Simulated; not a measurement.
C7H5⁺, relaxed as a singlet with RKS r2SCAN-D4/def2-SVP, starting from the GFN2-xTB geometry. Force threshold 0.02 eV/Å.

The restricted singlet is unstable towards broken spin symmetry at other levels; at r2SCAN-D4/def2-SVP this wasn't settled. Another isomer (singlet) lies 2.90 eV lower at PBE0-D4/def2-TZVP; other spin states weren't run for this one.

Start:

| atom | x (Å) | y (Å) | z (Å) |
| --- | --- | --- | --- |
| C1 | 1.580 | -0.684 | -0.012 |
| C2 | -1.223 | 0.562 | 0.756 |
| C3 | -0.460 | -0.302 | -1.424 |
| C4 | 0.720 | -0.838 | -0.968 |
| C5 | 1.188 | 0.065 | 1.243 |
| C6 | -0.054 | 0.398 | 1.419 |
| C7 | -1.245 | 0.554 | -0.660 |
| H8 | -2.127 | 0.956 | -1.140 |
| H9 | 2.016 | 0.260 | 1.902 |
| H10 | 2.613 | -0.994 | -0.023 |
| H11 | -0.847 | -0.625 | -2.385 |
| H12 | -2.160 | 0.647 | 1.293 |

(1) Estimate the energy that the relaxation releases and the steps that it takes.

(2) Does the start keep its bonding?

(3) Predict the relaxed structure.

Results:

(1) 3.6 kcal/mol, in 12 steps; 17 s on 4 threads of Arm Neoverse V2 on a shared host. No frequencies were taken in this run, so the end may be a saddle point.

(2) By distances, no bond broke or formed. The bond that changes most is C3–C7, from 1.39 to 1.42 Å (atoms count from 1).

(3) 
```xyz
12

C     1.606   -0.651   -0.026
C    -1.207    0.657    0.758
C    -0.447   -0.326   -1.469
C     0.775   -0.793   -1.044
C     1.159   -0.067    1.288
C    -0.087    0.329    1.486
C    -1.249    0.507   -0.650
H    -2.191    0.823   -1.112
H     1.989    0.108    1.984
H     2.691   -0.809   -0.078
H    -0.895   -0.698   -2.401
H    -2.146    0.918    1.265
```
Bond lengths: 7 × C–C 1.32 to 1.51 Å; 5 × C–H 1.10 Å.
